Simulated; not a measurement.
The numbers below are computed, except where a source is named.
Species: Tm2+. Configuration: [Xe] 4f12 5f1 (not the ground configuration).

Level of theory: Dirac Kohn-Sham, PBE, spin-unpolarised, spherical densities, point nucleus; open shells fill j = l - 1/2 first (a radial shooting solver on a logarithmic mesh with Libxc functionals).

Energy parts (Ry):
| part | energy |
|---|---|
| total | -27161.6873 |
| kinetic | 30083.6405 |
| electron-nucleus | -67201.9610 |
| Hartree | 10528.5447 |
| exchange-correlation | -571.9115 |

Orbitals (lengths in bohr, moments of r in powers of bohr; r(90%) holds 90 % of the orbital's charge):
| orbital | occ. | eigenvalue (Ry) | r(90%) | <1/r> | small-component weight |
|---|---|---|---|---|---|
| 1s1/2 | 2 | -4354.565 | 0.0363 | 79.12 | 6.69e-02 |
| 2s1/2 | 2 | -735.9501 | 0.131 | 19.06 | 1.50e-02 |
| 2p1/2 | 2 | -701.4928 | 0.116 | 19.03 | 1.50e-02 |
| 2p3/2 | 4 | -629.4482 | 0.126 | 16.42 | 1.38e-02 |
| 3s1/2 | 2 | -167.0288 | 0.324 | 6.981 | 4.84e-03 |
| 3p1/2 | 2 | -151.8832 | 0.316 | 6.895 | 4.78e-03 |
| 3p3/2 | 4 | -136.6716 | 0.335 | 6.227 | 4.42e-03 |
| 3d3/2 | 4 | -110.8639 | 0.307 | 6.114 | 4.31e-03 |
| 3d5/2 | 6 | -107.5404 | 0.313 | 5.951 | 4.20e-03 |
| 4s1/2 | 2 | -34.57559 | 0.715 | 2.922 | 1.56e-03 |
| 4p1/2 | 2 | -28.48516 | 0.736 | 2.813 | 1.48e-03 |
| 4p3/2 | 4 | -25.04437 | 0.782 | 2.581 | 1.34e-03 |
| 4d3/2 | 4 | -15.02926 | 0.848 | 2.361 | 1.16e-03 |
| 4d5/2 | 6 | -14.40182 | 0.864 | 2.304 | 1.12e-03 |
| 5s1/2 | 2 | -5.75893 | 1.74 | 1.106 | 3.26e-04 |
| 5p1/2 | 2 | -4.06501 | 1.97 | 0.9807 | 2.61e-04 |
| 5p3/2 | 4 | -3.60613 | 2.11 | 0.9025 | 2.28e-04 |
| 4f5/2 | 6 | -2.27718 | 1.27 | 1.763 | 7.07e-04 |
| 4f7/2 | 6 | -2.18371 | 1.30 | 1.736 | 6.91e-04 |
| 5d3/2 | 0 | -1.48172 | 3.19 | 0.6147 | 1.07e-04 |
| 5d5/2 | 0 | -1.44296 | 3.27 | 0.5995 | 1.03e-04 |
| 6s1/2 | 0 | -1.41717 | 4.39 | 0.4192 | 5.86e-05 |
| 5f5/2 | 1 | -0.45975 | 8.32 | 0.2057 | 1.28e-05 |
| 5f7/2 | 0 | -0.45909 | 8.33 | 0.2056 | 1.30e-05 |

The highest occupied level is 5f5/2 at -6.255 eV. The configuration is held as typed, so some empty levels lie below it. Summed over all electrons, <r^2> = 69.45 bohr^2, which gives a Langevin (diamagnetic) susceptibility term of -55 x 10^-6 cm^3/mol. The density falls to 0.001 e/bohr^3 at r = 3.63 bohr.

Run on one thread of a shared host, so times are rough (Arm Neoverse N1): 0.28 s of CPU time, 0.28 s wall, 17 iterations on 2587 mesh points.
